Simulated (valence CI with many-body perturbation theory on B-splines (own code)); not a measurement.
**Energy levels of Rf⁶⁵⁺**

Calculated by configuration interaction combined with many-body perturbation theory (CI+MBPT): three valence electrons over a frozen Dirac-Fock core [Kr], a basis of 9 s, 9 p, 10 d, 8 f, 5 g, 3 h, 1 i functions for each j, with the one-electron correlation potential Σ1, the two-electron term Σ2, the three-electron term Σ3, Breit, model QED; selected CI, second order for the rest (own B-spline code, finite nucleus).

The last digits are not significant, and no measured levels were compared; by estimate large intervals hold to a few tenths of a per cent, small ones and those within an open d or f shell to about a per cent. The list stops below the first excitations out of the core. Only levels of the ground parity were solved; by the run's estimate the other parity begins above the list, which can be wrong where configurations are misplaced.

Levels 1 to 10 of 10, with energies above the lowest level, (4d3/2^3) J=3/2. "Leading %" is the weight of the configuration and term that name the level; weights of strongly mixed levels are sums over their largest components and can fall short. In the jj column 3d3/2^4 stands for four electrons in 3d with j = 3/2.

| No. | Configuration | Term | J | E (cm⁻¹) | Leading % | g | Second component | Leading jj |
| --- | --- | --- | --- | --- | --- | --- | --- | --- |
| 1 | 4d3 | 2D | 3/2 | 0 | 43 | 0.761 | 38 % 4d3 4F | 4d3/2^3 (100 %) |
| 2 | 4d3 | 4F | 5/2 | 845330 | 78 | 1.060 | 20 % 4d3 2D | 4d3/2^2 4d5/2 (100 %) |
| 3 | 4d3 | 4P | 3/2 | 872330 | 38 | 1.147 | 35 % 4d3 4F | 4d3/2^2 4d5/2 (100 %) |
| 4 | 4d3 | 2H | 9/2 | 897570 | 50 | 1.019 | 40 % 4d3 2G | 4d3/2^2 4d5/2 (100 %) |
| 5 | 4d3 | 2G | 7/2 | 901100 | 51 | 1.026 | 25 % 4d3 2F | 4d3/2^2 4d5/2 (100 %) |
| 6 | 4d3 | 4P | 1/2 | 901420 | 55 | 1.762 | 45 % 4d3 2P | 4d3/2^2 4d5/2 (100 %) |
| 7 | 4d3 | 2D | 5/2 | 1025900 | 53 | 1.193 | 25 % 4d3 2F | 4d3/2^2 4d5/2 (99 %) |
| 8 | 4d3 | 4F | 7/2 | 1734300 | 74 | 1.141 | 24 % 4d3 2G | 4d3/2 4d5/2^2 (100 %) |
| 9 | 4d3 | 4F | 9/2 | 1762600 | 47 | 1.125 | 39 % 4d3 2H | 4d3/2 4d5/2^2 (100 %) |
| 10 | 4d3 | 4P | 3/2 | 1783800 | 40 | 1.088 | 36 % 4d3 2D | 4d3/2 4d5/2^2 (100 %) |

The ionisation energy to 4d2 3F_2 of the next ion comes out as 4579.3 eV (NIST: 4580 ± 30 eV (theoretical)). All 10 levels together are meant to be complete up to 1797600 cm⁻¹.

Time and hardware: the calculation behind this took 60 s (wall time) on one thread of Arm Neoverse V1. The host was shared with other jobs, which can slow a run.
